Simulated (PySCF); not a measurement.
Dipole moment and polarisability of `O=COC1=CC(=O)[SiH2]1`

Species: C4H4O3Si.
SMILES with atom numbers: `[O:1]=[CH:2][O:3][C:4]1=[CH:5][C:6](=[O:7])[SiH2:8]1` (hydrogens: H9 on C2; H10 on C5; H11, H12 on Si8)

Cartesian coordinates in Å at the GFN2-xTB level; atoms count from 1:
```xyz
12
C4H4O3Si angstrom
O      2.034    0.955    0.660
C      2.268   -0.149    0.258
O      1.373   -1.013   -0.208
C      0.092   -0.544   -0.204
C     -1.041   -1.146   -0.601
C     -2.031   -0.076   -0.319
O     -3.222   -0.075   -0.488
Si    -0.625    1.127    0.355
H      3.271   -0.598    0.222
H     -1.212   -2.127   -1.012
H     -0.613    1.377    1.788
H     -0.293    2.272   -0.478
```

Level: CAM-B3LYP/def2-SVPD (PySCF), static field, nuclei fixed, core orbitals frozen in the response. The polarisability tensor in these axes (au):

```
x   104.28   4.52   8.98
y     4.52  77.88  10.35
z     8.98  10.35  58.62
```

Q: What are the eigenvalues, a third of the trace, and Δα (Δα² = ½Σ(αi − αj)² over the three pairs)?

A: Principal values 53.27, 80.08 and 107.44 au; mean 80.26 au = 11.89 Å³ = 13.23 × 10⁻⁴⁰ C²·m²/J; Δα = 46.92 au (58 % of the mean).

Q: What is the dipole moment, and where does it point?

A: (4.13, -1.19, 0.11) D, 4.30 D in size, pointing from the negative to the positive side. Measured along this direction, the outermost atoms are O7 at the negative end and H9 at the positive end.

Q: Rayleigh depolarisation ratio (linearly polarised light, static tensor)?

A: ρ = 3Δα²/(45ᾱ² + 4Δα²) = 6604.6/(289891 + 8806.1) = 0.0221.

Q: Refractivity n − 1 of an ideal gas of it at 400 K and 1 atm, from the electronic α?

A: N = p/kT = 1.8347 × 10¹⁹ cm⁻³, so n − 1 = 2π × N × 11.89 × 10⁻²⁴ cm³ = 1371 × 10⁻⁶ at long wavelengths.

Q: In a dilute gas of rigid molecules at 400 K, how does the orientational term μ²/3kT compare with the electronic polarisability?

A: In Gaussian units μ²/3kT = 111.64 Å³ against 11.89 Å³, a ratio of 9.39; the Debye molar polarisation (4π/3)N_A(α + μ²/3kT) is 311.6 cm³/mol, leaving out the vibrational part.

Isolated species at its GFN2-xTB geometry (one conformer only).

Run time: the TDDFT CAM-B3LYP/def2-SVPD run behind this (12 atoms in its input) took 1.7 min on one thread of Intel Xeon at 2.5 GHz, with a peak memory of 0.92 GiB. The host was shared with other jobs.
